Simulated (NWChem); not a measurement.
|  | SMILES | formula | geometry optimised at |
|---|---|---|---|
| A | [SiH][SiH3] | Si2H4, singlet | PBE0/def2-SVP |
| B | [OH][CdH] | CdH2O | PBE0/def2-SVP |
| C | [OH][MgH] | MgH2O | PBE0/def2-SVP |
| D | [BeH][OH] | BeH2O | PBE0/def2-SVP |

Question: Rank by lowest singlet excitation energy, lowest first, as NWChem gives it at CAM-B3LYP/def2-SVPD, TDA; def2 core potentials past Kr.

Answer: A (1.96 eV), B (5.81 eV), C (6.14 eV), D (8.15 eV)
